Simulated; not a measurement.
`B[SiH](C)CC` + `C[SiH3]` → `B[SiH](C)[SiH3]` + `CCC`  (formal exchange of groups at the Si–C bond)

Calculated with an electronic-structure code (gas phase, PBE0-D4/def2-TZVP geometries, no zero-point term in ΔE). CCSD(T)/CBS adds triple-zeta CCSD(T) − MP2 to the extrapolated MP2 energy (def2 sets, frozen cores). This one scheme is used for every species. DFT in def2-TZVPP. One conformer a species, not always the lowest.

`B[SiH](C)CC`:

```xyz
16

B    -0.505   -1.575    1.383
Si   -0.003   -0.616   -0.310
C    -1.160   -0.990   -1.743
C     0.218    1.245   -0.101
C     1.259    1.626    0.947
H    -0.262   -1.138    2.472
H    -1.019   -2.658    1.349
H     1.346   -1.204   -0.619
H    -2.161   -0.595   -1.553
H    -1.250   -2.068   -1.899
H    -0.794   -0.542   -2.670
H     0.488    1.666   -1.076
H    -0.755    1.681    0.153
H     0.999    1.227    1.931
H     1.354    2.710    1.048
H     2.245    1.232    0.688
```

`C[SiH3]`:

Cartesian coordinates in Å:
```
C -0.638 0.111 -0.745
Si 0.571 -0.099 0.667
H -0.739 1.164 -1.016
H -1.626 -0.265 -0.469
H -0.302 -0.436 -1.628
H 1.915 0.416 0.289
H 0.709 -1.535 1.032
H 0.109 0.645 1.870
```

`B[SiH](C)[SiH3]`:

Cartesian coordinates in Å:
```
B -0.816 0.935 1.627
Si 0.499 0.394 0.241
C 0.329 1.194 -1.454
Si 0.004 -1.907 0.076
H -0.593 0.751 2.788
H -1.902 1.344 1.332
H 1.914 0.465 0.712
H 0.993 0.722 -2.181
H 0.578 2.256 -1.406
H -0.697 1.103 -1.817
H 0.220 -2.604 1.372
H -1.411 -2.118 -0.340
H 0.882 -2.534 -0.951
```

`CCC`:

```xyz
11

C    -0.696   -0.699   -0.824
C     0.113   -0.422    0.432
C     0.612    1.011    0.504
H    -0.099   -0.520   -1.723
H    -1.573   -0.048   -0.878
H    -1.047   -1.733   -0.858
H    -0.497   -0.641    1.315
H     0.965   -1.108    0.477
H     1.191    1.193    1.412
H    -0.222    1.719    0.494
H     1.252    1.248   -0.352
```

CCSD(T)/CBS gives +5.0 kcal/mol.

**Question.** Another level gave +1.2 kcal/mol. Which?
A. r2SCAN/def2-TZVPP
B. B2PLYP/def2-TZVPP
C. PBE/def2-TZVPP
D. MP2/def2-TZVPP

**Answer.** C. PBE 1.2, B2PLYP 4.9, MP2/def2-TZVPP 6.3, r2SCAN 3.5 kcal/mol.

Largest T1 diagnostic among the species: 0.013.

From PBE to PBE0 (25 % exact exchange), in def2-TZVPP and without D4, ΔE moves by +1.1 kcal/mol.

CCSD(T)/CBS has its own doubt, a few kJ/mol and more with outer-core shells, so smaller differences from it don't rank the levels.

Wall-clock times of runs on species here (8 to 16 atoms): PBE0-D4/def2-TZVPP single point (4 runs), 0.7 to 3.3 s each; PBE0-D4/def2-TZVP relaxation (4 runs), 2.9 to 90 s each; CCSD(T)/def2-TZVPP single point (4 runs), 3.9 s to 9.3 min each; PBE0-D4/def2-TZVP vibrational analysis (3 runs), 18 s to 2.6 min each. They ran on 2 to 4 threads of various AMD EPYC and Arm Neoverse processors (where recorded). Some hosts were shared with other jobs. The program was a development build.
